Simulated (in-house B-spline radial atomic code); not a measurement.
Successive ionisation energies of livermorium; each step leads to the configuration of the next row (after the last: [Kr] 4d10 4f5/2(6) 4f7/2(2)). Dirac energy differences include first-order Breit, QED and recoil terms. NIST's values go from ground level to ground level; the uncertainty of those that are theory runs from under 0.1 % in few-electron ions to several per cent in heavy many-electron ones. Computed with an all-electron radial atomic-structure program (B-spline basis): Dirac-Hartree-Fock, jj configuration that fills j = l - 1/2 first, finite nuclei.

For ions that NIST doesn't list, the configuration is carried over from the isoelectronic series.

A number in brackets counts the electrons of a j subshell.

| ion | configuration | ionisation energy (eV) | highest orbital | largest mean radius (bohr) |
| --- | --- | --- | --- | --- |
| Lv54+ | [Kr] 4d10 4f14 5s2 | 2897.9 | 5s1/2 | 0.39189 |
| Lv55+ | [Kr] 4d10 4f14 5s1 | ? | ? | ? |
| Lv56+ | [Kr] 4d10 4f14 | 3470.0 | 4f7/2 | 0.2485 |
| Lv57+ | [Kr] 4d10 4f5/2(6) 4f7/2(7) | 3566.4 | 4f7/2 | 0.24735 |
| Lv58+ | [Kr] 4d10 4f5/2(6) 4f7/2(6) | 3663.8 | 4f7/2 | 0.24629 |
| Lv59+ | [Kr] 4d10 4f5/2(6) 4f7/2(5) | ? | ? | ? |
| Lv60+ | [Kr] 4d10 4f5/2(6) 4f7/2(4) | 3861.6 | 4f7/2 | 0.24449 |
| Lv61+ | [Kr] 4d10 4f5/2(6) 4f7/2(3) | 3961.9 | 4f7/2 | 0.24359 |

**Question.** Fill in the row of Lv55+.

**Answer.** ionisation energy (eV): 2958.8; highest orbital: 5s1/2; largest mean radius (bohr): 0.39029.

**Question.** Fill in the row of Lv59+.

**Answer.** ionisation energy (eV): 3762.2; highest orbital: 4f7/2; largest mean radius (bohr): 0.24539.

Run times: 9 timed runs behind this needed 0.56 to 1.3 s of wall time each (median 0.73 s), on one thread (processor not recorded).
